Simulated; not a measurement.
A set of 12 reactions (group exchange), with CCSD(T)/CBS values in kJ/mol:

```json
{"reaction": "`FCC(F)C(F)(F)OC(F)F` + CH₄ → `CC(F)(F)C(F)CF` + `OC(F)F`", "ΔE": "-32.9"}
{"reaction": "`[CH3][SnH]([F])[SeH]` + `BCN=C` → `BC/N=C/[SeH]` + `[CH3][SnH2][F]`", "ΔE": "120.5"}
{"reaction": "`[AlH2][O][GaH][CH]=S` + `CCS` → `S=CCCS` + `[AlH2][O][GaH2]`", "ΔE": "21.9"}
{"reaction": "`[F][Al]([SbH2])[CH2]Cl` + `CBF` → `CB(F)CCl` + `[F][AlH][SbH2]`", "ΔE": "3.8"}
{"reaction": "`C[C@H]1O[C@@H]1Cl` + `N=C[SiH3]` → `CC(=N)[SiH3]` + `ClC1CO1`", "ΔE": "-3.4"}
{"reaction": "`C/C=[CH]/[GeH3]` + `F[CH2][AlH][F]` → `[F][AlH][GeH3]` + `C/C=C/CF`", "ΔE": "-41.7"}
{"reaction": "`C[O][In]([F])[Br]` + `C[CH2][AlH][CH3]` → `CC[CH2][AlH][CH3]` + `[OH][In]([F])[Br]`", "ΔE": "-65.0"}
{"reaction": "`[SiH3][GeH]([SiH3])[Cl]` + SiH₄ → `[SiH3][GeH]([SiH3])[SiH3]` + HCl", "ΔE": "40.5"}
{"reaction": "`C[SiH2][S][Zn][F]` + `C=COC` → `C[O][Zn][F]` + `C=CS[SiH2]C`", "ΔE": "80.6"}
{"reaction": "`C[Se][SiH2]N` + `OBO` → `C[Se]B(O)O` + `N[SiH3]`", "ΔE": "20.9"}
{"reaction": "`FB(Cl)[O][InH2]` + `C=CC(=N)F` → `N=C(F)B(F)Cl` + `C=C[O][InH2]`", "ΔE": "211.8"}
{"reaction": "`CB[BH][GaH2]` + `C=NBC` → `CB/N=[CH]\\[GaH2]` + `BBC`", "ΔE": "68.3"}
```

Computed with an electronic-structure code on PBE0-D4/def2-TZVP structures; ΔE is electronic, products minus reactants. CCSD(T)/CBS is the MP2 limit (def2-TZVPP, def2-QZVPP) plus CCSD(T) − MP2 in def2-TZVPP, frozen cores. This one scheme is used for every species. Double bonds are as drawn, so ΔE can hold a change between cis and trans. Functionals use def2-TZVPP. B3LYP here is the variant with VWN-RPA as its local correlation; programs differ in this. Elements past krypton have def2 core potentials. For Br, Ga, Ge, In, Sb, Se, Sn outer-core shells are correlated without core-valence functions, which leaves a few kJ/mol of doubt a bond. Scalar relativity is left out up to krypton. Each species was taken in one conformer, which may not be the lowest. Close contacts that the SMILES don't draw, and that count in the energies: Cl···Al 2.49 Å in `[F][Al]([SbH2])[CH2]Cl`; H···Ga 2.00 Å in `CB/N=[CH]\[GaH2]`.

(1) Give the mean, mean absolute and largest difference (level minus CCSD(T)/CBS, kJ/mol) for: r2SCAN-D4, PBE0-D4, B3LYP-D4, ωB97X-V, ωB97M-V, B2PLYP, PBE, PBE0, B3LYP, HF/def2-TZVPP, CCSD/def2-TZVPP, CCSD(T)/def2-TZVPP, HF/def2-QZVPP, MP2/def2-QZVPP. (Estimate.)

The largest T1 diagnostic in the set is 0.017, for `C[O][Zn][F]` (customary mark 0.02).

CCSD(T)/CBS is a level of theory with its own doubt, and the functionals carry their triple-zeta basis error, so these figures describe this set and don't rank the functionals.

Answers

(1) The program gave:
```tsv
level	mean	mean absolute	largest
r2SCAN-D4	0.0	6.2	14.1
PBE0-D4	-1.3	6.3	13.7
B3LYP-D4	0.7	5.6	13.1
ωB97X-V	-0.9	5.1	-10.0
ωB97M-V	0.2	3.7	-7.7
B2PLYP	0.6	3.8	10.8
PBE	-1.6	8.2	27.9
PBE0	-0.9	5.9	15.9
B3LYP	1.5	5.9	17.5
HF/def2-TZVPP	4.0	10.7	32.1
CCSD/def2-TZVPP	-0.8	3.4	-9.4
CCSD(T)/def2-TZVPP	-1.3	2.8	-11.4
HF/def2-QZVPP	4.0	10.6	32.9
MP2/def2-QZVPP	-0.6	3.4	6.0
```

Wall-clock times of runs on species here (2 to 16 atoms): PBE0-D4/def2-TZVPP single point (48 runs), 0.2 to 17 s each on 2 to 5 threads, plus one NVIDIA H100 GPU for 2 of the runs; r2SCAN-D4/def2-TZVPP single point (48 runs), 0.6 to 43 s each on 2 to 5 threads, plus one NVIDIA H100 GPU for 2 of the runs; wB97X-V/def2-TZVPP single point (48 runs), 0.6 s to 1.7 min each on 2 to 5 threads, plus one NVIDIA H100 GPU for 2 of the runs; CCSD(T)/def2-QZVPP single point (7 runs), 0.95 to 49 s each on 2 to 4 threads, plus one NVIDIA H100 GPU for 3 of the runs; PBE0-D4/def2-TZVP relaxation (48 runs), 0.65 s to 6.3 min each on 2 to 5 threads, plus one NVIDIA H100 GPU for 4 of the runs; PBE0-D4/def2-TZVP vibrational analysis (42 runs), 1.5 s to 6.1 min each on 2 to 5 threads, plus one NVIDIA H100 GPU for 3 of the runs. They ran on various AMD EPYC, Arm Neoverse and Intel Xeon processors (where recorded). Some hosts and some GPUs were shared, so the times are rough. The program was a development build.
